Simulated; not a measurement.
All-electron atom: Db3+ in [Rn] 5f14 6d1 7p1 (not the ground configuration). Method: scalar-relativistic Kohn-Sham, SCAN, spin-polarised, spherical densities, finite nucleus; open shells are filled with parallel spins first (spin-orbit coupling, left out, can overturn this in heavy ions); meta-GGA in the generalised Kohn-Sham scheme; Fermi nuclear charge, rms radius 5.96 fm (estimated from 0.836 A^(1/3) + 0.57 fm); computed with a radial shooting solver on a logarithmic mesh with Libxc functionals.

Unscreened Slater integrals over Kohn-Sham orbitals (cm^-1). They are taken over the spin-up orbitals.

\begin{tabular}{lr}
integral & value \\ \hline
F0(7p,7p) & 59329 \\
F2(7p,7p) & 33152 \\
F0(7p,6d) & 69511 \\
F2(7p,6d) & 27886 \\
G1(7p,6d) & 14559 \\
G3(7p,6d) & 11767 \\
F0(7p,5f) & 76474 \\
F2(7p,5f) & 13414 \\
G2(7p,5f) & 3588.0 \\
G4(7p,5f) & 3228.5 \\
F0(7p,6p) & 73352 \\
F2(7p,6p) & 20435 \\
G0(7p,6p) & 3706.4 \\
G2(7p,6p) & 5279.9 \\
F0(6d,6d) & 99033 \\
F2(6d,6d) & 53388 \\
F4(6d,6d) & 35819 \\
F0(6d,5f) & 122680 \\
F2(6d,5f) & 37564 \\
F4(6d,5f) & 19111 \\
G1(6d,5f) & 16308 \\
G3(6d,5f) & 13412 \\
G5(6d,5f) & 10457 \\
F0(6d,6p) & 113710 \\
F2(6d,6p) & 55834 \\
G1(6d,6p) & 62223 \\
G3(6d,6p) & 39252 \\
F0(5f,5f) & 222780 \\
F2(5f,5f) & 111690 \\
F4(5f,5f) & 73544 \\
F6(5f,5f) & 54265 \\
F0(5f,6p) & 163780 \\
F2(5f,6p) & 68166 \\
G2(5f,6p) & 38611 \\
G4(5f,6p) & 29413 \\
F0(6p,6p) & 141250 \\
F2(6p,6p) & 77866 \\
\end{tabular}

Derived for the open shells (J is the average intra-shell exchange parameter used in DFT+U). 6d: Racah B = F2/49 - 5 F4/441 = 683.5 cm^-1, C = 35 F4/441 = 2843 cm^-1, C/B = 4.16, F4/F2 = 0.671, J = (F2 + F4)/14 = 6372 cm^-1. 7p: J = F2/5 = 6630 cm^-1.

Time and hardware: the calculation behind this took 0.43 s on one thread of Arm Neoverse N1. The host was shared, so the time is rough.
